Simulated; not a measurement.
All-electron atom: Fl in [Rn] 5f14 6d10 7p2 6f2 (a chosen configuration; the ground configuration is not known). Method: Dirac Kohn-Sham, Wu-Cohen GGA, spin-unpolarised, spherical densities, point nucleus; open shells are shared between the two j in proportion to 2j + 1; computed with a radial shooting solver on a logarithmic mesh with Libxc functionals.

Unscreened Slater integrals over Kohn-Sham orbitals (eV). Large and small components are both included. Empty in this configuration: 7s1/2.

| integral | value |
|---|---|
| F0(6f7/2,6f7/2) | 2.4867 |
| F2(6f7/2,6f7/2) | 1.2248 |
| F4(6f7/2,6f7/2) | 0.78417 |
| F6(6f7/2,6f7/2) | 0.56998 |
| F0(6f7/2,6f5/2) | 2.4983 |
| F2(6f7/2,6f5/2) | 1.2256 |
| F4(6f7/2,6f5/2) | 0.78379 |
| G2(6f7/2,6f5/2) | 1.2256 |
| G4(6f7/2,6f5/2) | 0.78376 |
| G6(6f7/2,6f5/2) | 0.56939 |
| F0(6f7/2,7p3/2) | 3.3201 |
| F2(6f7/2,7p3/2) | 0.79846 |
| G2(6f7/2,7p3/2) | 0.44361 |
| G4(6f7/2,7p3/2) | 0.29038 |
| F0(6f7/2,7p1/2) | 3.3669 |
| G4(6f7/2,7p1/2) | 0.18709 |
| F0(6f7/2,7s1/2) | 3.3854 |
| G3(6f7/2,7s1/2) | 0.16402 |
| F0(6f5/2,6f5/2) | 2.5102 |
| F2(6f5/2,6f5/2) | 1.2268 |
| F4(6f5/2,6f5/2) | 0.78363 |
| F0(6f5/2,7p3/2) | 3.3635 |
| F2(6f5/2,7p3/2) | 0.82723 |
| G2(6f5/2,7p3/2) | 0.47059 |
| G4(6f5/2,7p3/2) | 0.30824 |
| F0(6f5/2,7p1/2) | 3.4150 |
| G2(6f5/2,7p1/2) | 0.31014 |
| F0(6f5/2,7s1/2) | 3.4358 |
| G3(6f5/2,7s1/2) | 0.18091 |
| F0(7p3/2,7p3/2) | 8.0594 |
| F2(7p3/2,7p3/2) | 4.4460 |
| F0(7p3/2,7p1/2) | 8.9102 |
| G2(7p3/2,7p1/2) | 4.0687 |
| F0(7p3/2,7s1/2) | 9.2978 |
| G1(7p3/2,7s1/2) | 4.0332 |
| F0(7p1/2,7p1/2) | 10.305 |
| F0(7p1/2,7s1/2) | 11.024 |
| G1(7p1/2,7s1/2) | 7.4347 |
| F0(7s1/2,7s1/2) | 11.977 |

Run time: the run behind this took 0.42 s (wall time) on one thread (processor not recorded).
